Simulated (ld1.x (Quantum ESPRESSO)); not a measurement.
## Cutoff test, titanium, PAW

* Element: titanium (Ti)
* Generator: ld1.x (Quantum ESPRESSO) 7.5
* Type: PAW
* Functional: PBE
* Relativity: scalar-relativistic
* Frozen core: [Ar]
* Valence charge: 4
* Reference configuration: 3d2 4s0 4p0 (charge +2)
* Partial waves: 4s (bound, empty): rcut 1.84, rcutus 1.96 bohr; 4s channel at 3.9 Ry: rcut 1.84, rcutus 1.96 bohr; 4p (bound, empty): rcut 2.10, rcutus 2.46 bohr; 4p channel at 1.45 Ry: rcut 2.10, rcutus 2.46 bohr; 3d (bound): rcut 1.48, rcutus 2.06 bohr; 3d channel at -1.1 Ry: rcut 1.48, rcutus 2.06 bohr
* Local potential: all-electron potential smoothed inside 2.32 bohr (lloc = -2)
* Core correction: Bessel-smoothed model core, default radius (core density twice the valence density)
* Augmentation charge: PSQ, inside the norm-conserving radii

The pseudo-atom Hamiltonian at the reference potential is diagonalised in spherical Bessel functions j_l(qr) that vanish at 20 bohr, with q² up to the cutoff. All-electron valence levels (Ry): 4s -1.2419, 4p -0.9122, 3d -1.4465.

**Question.** How do the lowest levels (Ry) of each channel move with the cutoff, and are there ghosts?

**Answer.**

| cutoff (Ry) | s #1 | s #2 | s #3 | p #1 | p #2 | d #1 | d #2 | f #1 | f #2 | Σ f·Δε (mRy) |
| --- | --- | --- | --- | --- | --- | --- | --- | --- | --- | --- |
| 8 | -1.3358 | -0.5128 | -0.2675 | -0.9114 | -0.3896 | -1.0034 | -0.4054 | -0.2839 | -0.1604 | 886.1 |
| 12 | -1.3463 | -0.5149 | -0.2682 | -0.9122 | -0.3902 | -1.3022 | -0.4632 | -0.2840 | -0.1605 | 288.6 |
| 18 | -4.2470 | -1.1922 | -0.4852 | -0.9123 | -0.3902 | -1.4359 | -0.4872 | -0.2840 | -0.1605 | 21.1 |
| 21 | -6.2898 | -1.2319 | -0.4916 | -0.9123 | -0.3902 | -1.4442 | -0.4894 | -0.2840 | -0.1605 | 4.6 |
| 30 | -7.3439 | -1.2414 | -0.4932 | -0.9123 | -0.3902 | -1.4461 | -0.4904 | -0.2840 | -0.1605 | 0.8 |
| 40 | -7.3729 | -1.2417 | -0.4933 | -0.9123 | -0.3902 | -1.4465 | -0.4904 | -0.2840 | -0.1605 | 0.1 |
| 400 | -7.3949 | -1.2419 | -0.4933 | -0.9123 | -0.3902 | -1.4465 | -0.4904 | -0.2840 | -0.1605 | 0.0 |

Result: ghost state, extra bound levels that the all-electron valence spectrum of the same l lacks: s at -100.6 eV (a true bound ghost makes a file unfit for plane-wave use); 10 mRy is reached at 21 Ry and 1 mRy at 30 Ry.

Test run stopped at test 1 of 7 (negative rho).

Timing: the calculation behind this took 1.8 s on one thread (processor not recorded).
